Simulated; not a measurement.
Reactions of `CCCNC`.

Isolated molecules relaxed with PBE0-D4/def2-TZVP; ΔE leaves out vibrations. CBS: MP2 limit from def2 TZ/QZ plus the TZ coupled-cluster correction, frozen cores. This one scheme is used for every species. Functionals use def2-TZVPP. B3LYP here is the variant with VWN-RPA as its local correlation; programs differ in this. Elements past krypton have def2 core potentials. For Br, Hf, Se, Y outer-core shells are correlated without core-valence functions, which leaves a few kJ/mol of doubt a bond. Scalar relativity is left out up to krypton. One conformer a species, not always the lowest.

```tsv
reaction	B3LYP-D4 (kcal/mol)	PBE-D4 (kcal/mol)	B2PLYP (kcal/mol)
`CCCNC` + NH₃ → `CNCN` + `CC`	4.1	4.0	3.8
`CCCNC` + `[OH][Y]([OH])[OH]` → `C[O][Y]([OH])[OH]` + `CCNC`	10.3	10.7	10.3
`CCCNC` + `O[SiH3]` → `CCC[SiH2]O` + CH₃NH₂	-13.1	-13.5	-12.9
`CCCNC` + `CCC` → `CCCCCC` + CH₃NH₂	-2.9	-3.0	-2.8
`CCCNC` + `C[S][Hf]([OH])([F])[Cl]` → `C[O][Hf]([F])([Cl])[S]C` + `CCCN`	2.6	2.9	2.0
`CCCNC` + `FCSS` → `CSSCF` + `CCCN`	-8.0	-8.7	-8.4
`CCCNC` + `OB(O)Br` → `COB(O)Br` + `CCNC`	10.2	11.0	10.6
`CCCNC` + `C=N` → `C=NCNC` + `CC`	-1.9	-2.1	-1.9
`CCCNC` + H₂Se → `CC[SeH]` + `CNC`	1.5	1.4	1.0
```

(1) Give the CCSD(T)/CBS values in the same order. (Estimate.)

Largest T1 diagnostic: 0.015, for `C[S][Hf]([OH])([F])[Cl]`.

Answers

(1) Computed: 5.8, 12.7, -13.6, -4.5, 3.1, -8.5, 11.8, -0.4, 1.9 kcal/mol.

Wall-clock times of runs on species here (3 to 20 atoms): PBE-D4/def2-TZVPP single point (24 runs), 0.75 to 7 s each on 2 to 4 threads, plus one NVIDIA H100 GPU for 3 of the runs; PBE0-D4/def2-TZVP vibrational analysis (18 runs), 4.5 s to 2.9 min each on 2 to 4 threads. They ran on various AMD EPYC, Arm Neoverse and Intel Xeon processors (where recorded). Some hosts and some GPUs were shared with other jobs. The program was a development build.
